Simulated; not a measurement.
Correlation energies from several functionals, in hartree. Species: Si2+ [Ne] 3s2; Ne3+ [He] 2s2 2p3; No [Rn] 5f14 7s2; Cs [Xe] 6s1; Au+ [Xe] 4f14 5d10. Calculated with a radial shooting solver on a logarithmic mesh with Libxc functionals: non-relativistic Kohn-Sham, exchange-only LDA, spin-polarised, spherical densities, point nucleus. Every spin shell is full or empty, so the densities are truly spherical. Functionals are evaluated on that one density, not self-consistently.

functional      Si2+      Ne3+       No       Cs      Au+
PW92        -0.96657  -0.50939  -10.970  -5.2552  -8.1702
PZ          -0.96434  -0.50047  -10.984  -5.2559  -8.1764
Wigner      -0.62316  -0.28101  -5.5265  -2.9006  -4.2337
Chachiyo    -0.94926  -0.49270  -10.859  -5.1879  -8.0803
PBEsol      -0.51259  -0.24054  -7.3586  -3.3381  -5.3836
LYP         -0.49729  -0.22665  -5.6494  -2.7793  -4.2616
PW91        -0.47867  -0.22456  -7.0680  -3.1876  -5.1603
AM05        -0.87018  -0.45550  -10.390  -4.9014  -7.6986
OP (B88)    -0.47839  -0.22936  -5.5637  -2.6979  -4.1825
revTPSS     -0.44896  -0.21090  -6.6570  -2.9882  -4.8487
Tao-Mo      -0.39224  -0.17191  -6.4918  -2.8537  -4.7038

Run times: 5 timed runs behind this took 0.13 to 0.5 s of wall time each (median 0.35 s), on one thread of Arm Neoverse N1. The hosts were shared with other jobs, which can slow a run.
